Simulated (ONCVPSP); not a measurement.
# Fr (Z = 87): one change to an ONCV potential, before and after

Fr (Z = 87), optimised norm-conserving Vanderbilt (ONCV), made with ONCVPSP 4.0.1 (LDA (Perdew-Wang 92), scalar-relativistic). Core [Xe] 4f14 5d10, reference 6s2 6p6 6d0.5 7s0.5. Waves: 6s+7s: rc 2.30 bohr, ncon 4, nbas 8, qcut 4.1 1/bohr, 2 projectors; 6p: rc 2.35 bohr, ncon 5, nbas 9, qcut 3.9 1/bohr, 1 projector; 6d: rc 4.00 bohr, ncon 4, nbas 9, qcut 2 1/bohr, 2 projectors, debl 3.6 Ha. Local part: polynomial inside 2.10 bohr (lpopt 1, dvloc0 0 Ha). Core correction: none.

Change: p: ncon 4, nbas 8.

Cutoffs: the cutoffs (Ha) at which the residual kinetic energy of the hardest occupied pseudo-wave falls to 1 and 0.1 mHa per electron; they do not see the model core or the augmentation charge, which bear on the density cutoff. Errors are all-electron minus pseudo energies relative to the spin-unpolarised reference configuration.

Q: What does the change do?

A: The potential gets softer (9.9 Ha and 41 Ha → 7.4 Ha and 30 Ha); the errors of the 3 common tests hardly move; neither file shows a bound ghost.

```tsv
quantity	base	changed
cutoff, loose	9.9 Ha	7.4 Ha
cutoff, tight	41 Ha	30 Ha
loose cutoff by channel	s 7.4 Ha, p 9.9 Ha, d 2.0 Ha	s 7.4 Ha, p 7.2 Ha, d 2.0 Ha
bound ghosts	none	none
GHOST(+) flags under 300 eV	d at 77.7 eV, s at 116.2 eV	d at 77.7 eV, s at 116.2 eV
tests with a reliable result	3 of 4	3 of 4
error for 6s2 6p6 6d0 7s1, meV [ΔE -1.00 eV]	+0.8	+0.8
error for 6s2 6p6 6d0 7s0, meV [ΔE 3.19 eV]	+1.3	+1.3
error for 6s2 6p6 6d0 7s0.5, meV [ΔE 0.63 eV]	+1.0	+0.9
s: phases at 2.34 bohr within 0.05 rad from the reference energy up to (Ha; the scan ends near 5)	3.7	3.7
p: phases at 2.38 bohr within 0.05 rad from the reference energy up to (Ha; the scan ends near 5)	1.0	0.9
d: phases at 4.05 bohr within 0.05 rad from the reference energy up to (Ha; the scan ends near 5)	0.2	0.2
```

Changed file: The cutoffs count occupied waves only; projector 2 of the d channel, the hardest unoccupied one, needs 22 Ha at the loose tolerance.

Of two timed runs behind this, the shorter took 7.6 s of wall time and the longer 7.7 s, on one thread (processor not recorded).
